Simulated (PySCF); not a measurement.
## Distorted geometries of [Gd(ox)]+

[Gd(ox)]+ (singlet in the valence; each metal's 4f electrons, 7 of them, lie in its core potential, out of spins and levels). PySCF 2.14.0, RKS B3LYP, Gd lcecp-1-SVP with ECP53, O def2-SVP, C def2-SVP; non-relativistic Hamiltonian with scalar-relativistic core potentials where named; density fitting; no spin-orbit coupling. Relaxed geometry:

```xyz
7

Gd    0.0000    0.0000   -0.7740
O     1.2620    0.0000    0.8123
O    -1.2620    0.0000    0.8123
C     0.7901    0.0000    2.1137
C    -0.7901    0.0000    2.1137
O     1.4564    0.0000    3.0865
O    -1.4564    0.0000    3.0865
```

Question: Order these distorted geometries by energy above the relaxed one, lowest first.
A.
```xyz
7

Gd    0.0292   -0.0284   -0.7725
O     1.2660   -0.0205    0.7836
O    -1.2579    0.0298    0.8112
C     0.8169   -0.0138    2.1154
C    -0.8195    0.0381    2.1223
O     1.4387    0.0138    3.1013
O    -1.4735   -0.0189    3.0898
```
B.
```xyz
7

Gd    0.0154   -0.0315   -0.7790
O     1.2775   -0.0076    0.7882
O    -1.2676    0.0011    0.8166
C     0.7881   -0.0049    2.1306
C    -0.7813    0.0448    2.1393
O     1.4300    0.0075    3.1059
O    -1.4621   -0.0093    3.0495
```
C.
```xyz
7

Gd   -0.0510    0.0484   -0.6709
O     1.3344    0.0200    0.7819
O    -1.3190   -0.0388    0.8241
C     0.8214   -0.0733    2.1889
C    -0.8230    0.0350    2.1016
O     1.5356    0.0077    3.0382
O    -1.4984    0.0012    2.9873
```

Answer: A (0.09 eV), B (0.17 eV), C (0.92 eV).

Question: Which forces (eV/Å) act in the one that lies 0.09 eV up?

Answer: 
```
Gd  -0.60  0.03 -0.38
O    0.57 -0.13  1.19
O   -0.05  0.15 -0.01
C   -1.73  0.54 -0.74
C    1.31 -0.64 -1.10
O    0.96 -0.15  0.44
O   -0.46  0.20  0.60
```
Forces carry noise of the integration grid, about 0.01 to 0.03 eV/Å.

An lcecp potential fixes the number of 4f electrons, so in runs with it no electron can move into or out of that shell.

Cost: 4 timed runs behind this (inputs of 7 atoms) took 5.6 to 42 s of wall time each, on 2 threads of Arm Neoverse V1. The hosts were shared with other jobs.
